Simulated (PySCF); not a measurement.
Job file and geometry (Å, from GFN2-xTB) of an NMR shielding run on `C#C[C]1([Ga]([Cl])[Cl])CC1`, C$_{5}$H$_{5}$Cl$_{2}$Ga, GIAO PBE0/pcSseg-1 NMR shielding, non-relativistic, gas phase in PySCF; density fitting, a coarse starting grid and PySCF grid level 2 are the driver's defaults:

```
$ OMP_NUM_THREADS=1 python probes_run.py task.json out

{"job": {"kind": "nmr", "xc": "PBE0", "basis": "pcSseg-1"}, "charge": 0, "multiplicity": 1}
C     -1.940792     1.834703     0.186332
C     -1.088485     1.005629     0.016053
C     -0.064602     0.041271    -0.193827
Ga     1.680658     0.819745    -0.970119
Cl     3.316403    -0.486263    -1.244811
Cl     1.940266     2.833669    -1.510713
C     -0.430952    -1.363057    -0.621455
C      0.076837    -1.124969     0.758143
H     -2.696780     2.545690     0.340621
H      0.225191    -1.871001    -1.320293
H     -1.480383    -1.583559    -0.757643
H     -0.618836    -1.178964     1.583598
H      1.077087    -1.472407     0.993890
```

Task: Write the output of this run.

Result: 
```
coarse grid: 58312 points
cycle   1  E = -3037.6137139611  dE =  5.895e-01  |g| = 1.114e+00  |ddm| = 3.822e+00
cycle   2  E = -3037.4901155179  dE =  1.236e-01  |g| = 1.426e+00  |ddm| = 1.912e+00
cycle   3  E = -3037.7553981474  dE = -2.653e-01  |g| = 1.258e-01  |ddm| = 1.260e+00
cycle   4  E = -3037.7566724798  dE = -1.274e-03  |g| = 1.002e-01  |ddm| = 2.066e-01
cycle   5  E = -3037.7590683561  dE = -2.396e-03  |g| = 2.557e-02  |ddm| = 9.151e-02
cycle   6  E = -3037.7592292037  dE = -1.608e-04  |g| = 3.037e-03  |ddm| = 2.816e-02
cycle   7  E = -3037.7592315657  dE = -2.362e-06  |g| = 1.156e-03  |ddm| = 4.781e-03
final grid: 119688 points
cycle   8  E = -3037.7592251682  dE =  9.092e-08  |g| = 1.382e-03  |ddm| = 3.655e-03
cycle   9  E = -3037.7592247735  dE =  3.948e-07  |g| = 1.858e-03  |ddm| = 3.655e-03
cycle  10  E = -3037.7592256277  dE = -8.542e-07  |g| = 3.228e-04  |ddm| = 1.934e-03
cycle  11  E = -3037.7592256519  dE = -2.423e-08  |g| = 6.653e-05  |ddm| = 3.162e-04
cycle  12  E = -3037.7592256530  dE = -1.105e-09  |g| = 5.094e-06  |ddm| = 7.123e-05
cycle  13  E = -3037.7592256530  dE =  3.638e-12  |g| = 1.836e-06  |ddm| = 7.324e-06
converged SCF energy = -3037.7592256530

GIAO shielding tensors (ppm)
atom      isotropic    diamagn.    paramagn.     s11        s22        s33       span
  0 C      114.272     260.039    -145.767     42.184     45.765    254.867    212.683
  1 C       95.173     249.588    -154.415     -7.026     -3.892    296.438    303.464
  2 C      170.424     258.779     -88.355    127.803    156.828    226.640     98.837
  3 Ga    1330.520    2637.654   -1307.134   1184.311   1337.936   1469.314    285.003
  4 Cl     900.486    1148.163    -247.677    697.480    995.112   1008.866    311.387
  5 Cl     875.426    1147.635    -272.209    650.058    981.904    994.317    344.259
  6 C      172.787     250.260     -77.473    136.061    174.843    207.458     71.397
  7 C      172.762     248.639     -75.876    136.073    174.782    207.431     71.358
  8 H       30.279      34.649      -4.370     24.526     24.763     41.546     17.020
  9 H       30.600      30.181       0.419     23.228     29.784     38.787     15.559
 10 H       30.607      30.199       0.409     24.831     27.024     39.967     15.136
 11 H       30.606      30.015       0.591     24.797     27.054     39.968     15.171
 12 H       30.560      30.163       0.396     23.100     29.810     38.770     15.670
```

Relativistic effects, spin–orbit coupling among them, are left out; they matter for Ga and for the light atoms bonded to it.

Size and cost of the density-fitted run: 199 basis functions, 50 s wall time on 1 thread of an Arm Neoverse V1, shared host; peak memory 0.85 GiB.
